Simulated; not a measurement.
A set of 12 reactions (group exchange), with CCSD(T)/CBS values in kJ/mol:

```tsv
reaction	ΔE
`OC#C[SiH3]` + `C[O][Al]([CH3])[OH]` → `C[O][Al]([OH])[SiH3]` + `CC#CO`	66.3
`BN[SiH2]OC` + `F[SiH]1CC1` → `B[C@@H]1C[Si@@H]1F` + `CO[SiH2]N`	79.5
`C[Si](Cl)(Cl)I` + `CCCCO` → `Cl[SiH](Cl)I` + `CCCCCO`	61.6
`F[BH][SnH2][SiH3]` + `CC=C(C)C` → `[CH3][SnH2][SiH3]` + `CC(C)=CBF`	-69.2
`N#COCO` + `[SiH3][GaH2]` → `N#C[SiH2][GaH2]` + `OCO`	-133.5
`COBCN` + `[NH2][GeH2][Cl]` → `[CH3][GeH]([NH2])[Cl]` + `NCBO`	-113.0
`C[Se]B(C)F` + `C[SiH3]` → `C[SiH2][Se]C` + `CBF`	6.2
`N[SiH2][O][GeH3]` + `C=CC(=C)N` → `C=C[SiH2]N` + `C=C(N)[O][GeH3]`	159.9
`N=C=[CH][GaH2]` + `C=CNC` → `C=CN[CH2][GaH2]` + `C=C=N`	16.9
`CC[NH][AlH2]` + `FC1CC1` → `F[C@H]1C[C@@H]1[AlH2]` + `CCN`	94.7
`CC(F)(F)[SiH2]F` + `C=NBC[SiH3]` → `F[SiH2]BC[SiH3]` + `C=NC(C)(F)F`	109.5
`[SiH3][SiH]1[SiH2]S1` + `O[SiH2]CCl` → `O[SiH]([SiH3])CCl` + `[SiH2]1[SiH2]S1`	18.2
```

Calculated with an electronic-structure code (gas phase, PBE0-D4/def2-TZVP geometries, no zero-point term in ΔE). CBS: MP2 limit from def2 TZ/QZ plus the TZ coupled-cluster correction, frozen cores. This one scheme is used for every species. DFT in def2-TZVPP. B3LYP here is the variant with VWN-RPA as its local correlation; programs differ in this. def2 core potentials past Kr. For Ga, Ge, I, Se, Sn outer-core shells are correlated without core-valence functions, which leaves a few kJ/mol of doubt a bond. Scalar relativity is left out up to krypton. One conformer a species, not always the lowest.

Task: Give the mean, mean absolute and largest difference (level minus CCSD(T)/CBS, kJ/mol) for: PBE-D4, B2PLYP, PBE, PBE0, B3LYP, HF/def2-TZVPP, SCS-MP2/def2-TZVPP, CCSD/def2-TZVPP, HF/def2-QZVPP, MP2/def2-QZVPP, SCS-MP2/def2-QZVPP, HF/CBS(def2), MP2/CBS(def2), CCSD/CBS(def2). (An estimate is asked.)

Result: the program gave:
| level | mean | mean absolute | largest |
| --- | --- | --- | --- |
| PBE-D4 | 0.3 | 8.2 | 25.9 |
| B2PLYP | 4.1 | 4.6 | 11.0 |
| PBE | 1.4 | 8.3 | 26.6 |
| PBE0 | 0.6 | 5.7 | 20.7 |
| B3LYP | 5.7 | 7.5 | 18.0 |
| HF/def2-TZVPP | 6.5 | 10.6 | 38.9 |
| SCS-MP2/def2-TZVPP | 2.4 | 2.8 | 7.0 |
| CCSD/def2-TZVPP | 1.0 | 3.2 | 5.5 |
| HF/def2-QZVPP | 7.0 | 11.2 | 40.8 |
| MP2/def2-QZVPP | 1.0 | 4.0 | 10.0 |
| SCS-MP2/def2-QZVPP | 2.4 | 3.4 | 8.9 |
| HF/CBS(def2) | 7.1 | 11.3 | 41.0 |
| MP2/CBS(def2) | 0.6 | 4.7 | 10.4 |
| CCSD/CBS(def2) | 0.6 | 1.7 | 5.7 |

The largest T1 diagnostic in the set is 0.015, for `N=C=[CH][GaH2]` (customary mark 0.02).

CCSD(T)/CBS is a level of theory with its own doubt, and the functionals carry their triple-zeta basis error, so these figures describe this set and don't rank the functionals.

Wall-clock times of runs on species here (5 to 18 atoms): PBE-D4/def2-TZVPP single point (48 runs), 0.6 to 6 s each on 2 to 4 threads, plus one NVIDIA H100 GPU for 2 of the runs; CCSD(T)/def2-QZVPP single point (5 runs), 3.1 to 54 s each on 2 to 4 threads, plus one NVIDIA H100 GPU for 4 of the runs; PBE0-D4/def2-TZVP relaxation (48 runs), 2.9 s to 2.6 min each on 2 to 4 threads, plus one NVIDIA H100 GPU for 3 of the runs; PBE0-D4/def2-TZVP vibrational analysis (33 runs), 15 s to 5.4 min each on 2 to 4 threads. They ran on various AMD EPYC, Arm Neoverse and Intel Xeon processors (where recorded). Some hosts and some GPUs were shared with other jobs. The program was a development build.
